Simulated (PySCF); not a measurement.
## Ionisation energy of Sg⁶⁵⁺ by level of theory

Sg⁶⁵⁺ [Kr] 4d5 [4d3/2^4 4d5/2^1, M_J = 5/2] → Sg⁶⁶⁺ [Kr] 4d4 [4d3/2^4, M_J = 0], as a difference of total energies. Calculation: PySCF 2.14, in an even-tempered Gaussian basis (15 s from 12 bohr⁻², ratio 2.8; 14 p from 16 bohr⁻², ratio 2.8; 9 d from 16 bohr⁻², ratio 2.8; 3 f from 62 bohr⁻², ratio 3); the two-component X2C-1e Hamiltonian. Correlated levels: [Ar] 3d10 frozen; the 86 highest virtual spinors dropped. "Screened" scales the spin-orbit matrix elements by Boettger's factors to mimic the two-electron term; Breit and QED terms are absent.

```tsv
method	ionisation energy (eV)
GHF (spin-free)	4601.7
GMP2 (spin-free)	4601.5
GHF (screened spin-orbit)	4533.0
GMP2 (screened spin-orbit)	4532.7
```

Breit and QED terms and the two-electron picture change are absent.

The spin-free rows relax to the high-spin LS determinant and lack the spin-orbit shift.

The labels give the starting determinants; with spin-orbit coupling the two ends relaxed to ⟨J²⟩ = 8.75, ⟨L²⟩ = 7.66, ⟨S²⟩ = 2.91 and ⟨J²⟩ = 0.00, ⟨L²⟩ = 2.85, ⟨S²⟩ = 2.85.

For comparison: 4540 ± 30 eV (theoretical estimate listed by NIST; NIST Atomic Spectra Database, ionization energies).
